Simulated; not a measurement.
Reactions of CH9BSi2 (`B[SiH](C)[SiH3]`).

Isolated molecules relaxed with PBE0-D4/def2-TZVP; ΔE leaves out vibrations. CBS: MP2 limit from def2 TZ/QZ plus the TZ coupled-cluster correction, frozen cores. For As, Br, Ga, Ge outer-core shells are correlated without core-valence functions, which leaves a few kJ/mol of doubt a bond. Scalar relativity is left out up to krypton. One conformer a species, not always the lowest.

(1) Order these by ΔE at CCSD(T)/CBS, lowest first. (Best estimate.)
A. `B[SiH](C)[SiH3]` + `CC1(Cl)C=C1` → `[SiH3]C1(Cl)C=C1` + `B[SiH](C)C`
B. `B[SiH](C)[SiH3]` + `[NH2][GeH2][OH]` → `[OH][GeH2][NH][SiH3]` + `B[SiH2]C`
C. `B[SiH](C)[SiH3]` + `C#[C][GaH][CH3]` → `B[SiH](C)C#C` + `[CH3][GaH][SiH3]`
D. `B[SiH](C)[SiH3]` + `N#COCO` → `B[SiH](C)CO` + `N#CO[SiH3]`
E. `B[SiH](C)[SiH3]` + `[GaH2][AsH2]` → `C[SiH]([SiH3])[AsH2]` + `[BH2][GaH2]`
F. `B[SiH](C)[SiH3]` + `[OH][Ga]([OH])[Br]` → `C[O][Ga]([OH])[Br]` + `B[SiH2][SiH3]`
G. `B[SiH](C)[SiH3]` + `N[AsH2]` → `C[SiH]([SiH3])BN` + `[AsH3]`

Largest T1 diagnostic: 0.014, for `B[SiH2][SiH3]`.

Results:

(1) G (-1.98 eV), D (-1.11 eV), B (-0.57 eV), A (-0.14 eV), C (-0.01 eV), E (+0.23 eV), F (+1.00 eV).

Wall times of runs on species here: PBE0-D4/def2-TZVP vibrational analysis (16 runs), 4.7 s to 9.2 min each. They ran on 2 to 4 threads of various AMD EPYC, Arm Neoverse and Intel Xeon processors (where recorded), plus one NVIDIA H100 GPU for one of the runs. Some shared hosts and GPUs; development build.
